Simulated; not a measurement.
Results of a calculation; reference values are marked as such.
Species: Lr7+. Configuration: [Rn] 5f10.

Code: a radial shooting solver on a logarithmic mesh with Libxc functionals. Model: scalar-relativistic Kohn-Sham, r2SCAN, spin-polarised, spherical densities, finite nucleus; open shells are filled with parallel spins first (spin-orbit coupling, left out, can overturn this in heavy ions); meta-GGA in the generalised Kohn-Sham scheme; Fermi nuclear charge, rms radius 5.95 fm (estimated from 0.836 A^(1/3) + 0.57 fm).

Energy parts (hartree):
total: -37484.2179
kinetic: 46604.5177
electron-nucleus: -96833.7843
Hartree: 13322.7922
exchange-correlation: -577.7435

Orbitals (lengths in bohr, moments of r in powers of bohr; <r^-3> diverges for s and p1/2; r(max) is where P^2 peaks):
orbital  occ.  eigenvalue (hartree)      <r>  <r^-3>    r(max)   <1/r>
1s down     1             -5660.071  0.01142       -  0.006490   153.0
1s up       1             -5660.071  0.01142       -  0.006490   153.0
2s up       1             -1112.294  0.04789       -   0.04014   36.17
2s down     1             -1112.294  0.04789       -   0.04014   36.17
2p up       3             -881.7271  0.04633   78160   0.03566   27.99
2p down     3             -881.7264  0.04633   78160   0.03566   27.99
3s up       1             -294.3221   0.1240       -    0.1147   13.15
3s down     1             -294.2806   0.1240       -    0.1147   13.15
3p up       3             -231.7384   0.1311   19880    0.1205   10.91
3p down     3             -231.6932   0.1311   19880    0.1205   10.91
3d up       5             -186.6199   0.1202    1954   0.09927   9.949
3d down     5             -186.5849   0.1202    1955   0.09926   9.950
4s up       1             -83.04984   0.2657       -    0.2542   5.763
4s down     1             -83.03149   0.2657       -    0.2543   5.760
4p up       3             -62.65411   0.2913    5553    0.2774   4.898
4p down     3             -62.64399   0.2913    5549    0.2774   4.896
4d up       5             -45.37345   0.3009   509.0    0.2798   4.407
4d down     5             -45.35936   0.3009   508.6    0.2799   4.406
4f up       7             -28.28214   0.2896   118.0    0.2387   4.061
4f down     7             -28.24860   0.2896   117.9    0.2388   4.060
5s up       1             -22.62140   0.5365       -    0.5155   2.671
5s down     1             -22.51499   0.5353       -    0.5147   2.680
5p up       3             -16.04805   0.6089    1459    0.5788   2.260
5p down     3             -15.90529   0.6076    1471    0.5776   2.268
5d up       5              -9.98146   0.6935   116.0    0.6405   1.923
5d down     5              -9.82116   0.6930   116.7    0.6391   1.927
6s up       1              -6.30350    1.112       -     1.046   1.210
6s down     1              -6.20122    1.121       -     1.050   1.197
6p up       3              -4.50865    1.328   300.6     1.236  0.9830
6p down     3              -4.44543    1.340   290.8     1.243  0.9711
5f up       7              -4.30744   0.8778   17.77    0.7401   1.476
5f down     3              -4.15729   0.8854   17.60    0.7406   1.468
6d up       0              -2.86142    1.679   19.03     1.532  0.7627
6d down     0              -2.82197    1.691   18.63     1.542  0.7563
7s up       0              -2.51676    2.217       -     2.131  0.5914
7s down     0              -2.48142    2.229       -     2.147  0.5906

The highest occupied level is 5f down at -113.13 eV. Spin moment in Bohr magnetons: 4.

Timing: the calculation behind this took 0.3 s of wall time on one thread (processor not recorded).
